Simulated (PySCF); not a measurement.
**[Nd(CH3)3]−: from a saddle point downhill**

PySCF 2.14.0, RKS PBE0, Nd lcecp-0-SVP with ECP50, C def2-SVP, H def2-SVP; non-relativistic Hamiltonian with scalar-relativistic core potentials where named; density fitting; no spin-orbit coupling. Relaxed within the symmetry of its start, the geometry (C3h) is

```xyz
13

Nd    0.0000    0.0000    0.0000
C     2.7527   -0.0057    0.0000
H     3.2042    0.5101   -0.8786
H     3.2042    0.5101    0.8786
H     3.2150   -1.0188    0.0000
C    -1.3714    2.3867    0.0000
H    -2.0439    2.5199   -0.8786
H    -2.0439    2.5199    0.8786
H    -0.7252    3.2937    0.0000
C    -1.3813   -2.3811    0.0000
H    -1.1604   -3.0300   -0.8786
H    -1.1604   -3.0300    0.8786
H    -2.4898   -2.2749    0.0000
```

and its lowest harmonic modes are -48, -45, -45, 34, 64, 64 cm⁻¹ (negative: unstable). It was moved along the lowest mode and relaxed again, within the group C3 that the move left.

(1) Where does it end, and how much lower?

(2) How do the contacts change?

(3) Is the end a minimum?

An lcecp potential fixes the number of 4f electrons, so in runs with it no electron can move into or out of that shell; real Nd(II) is rare or takes another configuration.

State: singlet in the valence, with the 4f electrons in the core potential.

## Answers

(1) In C3, 0.000 eV lower, after 4 steps:
```xyz
13

Nd    0.0000    0.0000    0.0030
C     2.7536   -0.0049    0.0018
H     3.1921    0.2881   -0.9802
H     3.2159    0.7025    0.7277
H     3.2178   -0.9908    0.2310
C    -1.3726    2.3872    0.0018
H    -1.8455    2.6204   -0.9802
H    -2.2163    2.4338    0.7277
H    -0.7509    3.2821    0.2310
C    -1.3811   -2.3822    0.0018
H    -1.3466   -2.9085   -0.9802
H    -0.9996   -3.1363    0.7277
H    -2.4670   -2.2913    0.2310
```

(2) 
```csv
contact,saddle (Å),end (Å)
Nd1–C2 (CH3),2.753,2.754
Nd1–C6 (CH3),2.753,2.754
Nd1–C10 (CH3),2.753,2.754
```


(3) Probably not: 3 of the modes stay unstable (below −25 cm⁻¹), though so soft as to be near the noise; lowest modes -38, -38, -38, 34, 64, 64 cm⁻¹.

Run times: 4 timed runs behind this (inputs of 13 atoms) took 26 s to 2.4 min of wall time each, on 2 threads of Intel Xeon Platinum 8488C (Sapphire Rapids). The hosts were shared, so the times are rough.
